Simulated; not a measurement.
Rn+, configuration [Hg] 6p5. Calculated with a radial shooting solver on a logarithmic mesh with Libxc functionals: Dirac Kohn-Sham, BLYP, spin-unpolarised, spherical densities, point nucleus; open shells fill j = l - 1/2 first.

Unscreened Slater integrals over Kohn-Sham orbitals (cm^-1). Large and small components are both included.

| integral | value |
|---|---|
| F0(6p3/2,6p3/2) | 80654 |
| F2(6p3/2,6p3/2) | 43612 |
| F0(6p3/2,6p1/2) | 85515 |
| G2(6p3/2,6p1/2) | 44389 |
| F0(6p3/2,6s1/2) | 90587 |
| G1(6p3/2,6s1/2) | 52730 |
| F0(6p3/2,5d5/2) | 100000 |
| F2(6p3/2,5d5/2) | 30610 |
| G1(6p3/2,5d5/2) | 9819.3 |
| G3(6p3/2,5d5/2) | 8902.5 |
| F0(6p1/2,6p1/2) | 91716 |
| F0(6p1/2,6s1/2) | 98436 |
| G1(6p1/2,6s1/2) | 66057 |
| F0(6p1/2,5d5/2) | 111760 |
| G3(6p1/2,5d5/2) | 14028 |
| F0(6s1/2,6s1/2) | 107300 |
| F0(6s1/2,5d5/2) | 126800 |
| G2(6s1/2,5d5/2) | 24974 |
| F0(5d5/2,5d5/2) | 181050 |
| F2(5d5/2,5d5/2) | 95457 |
| F4(5d5/2,5d5/2) | 64364 |

Cost: the calculation behind this took 0.19 s of wall time on one thread (processor not recorded).
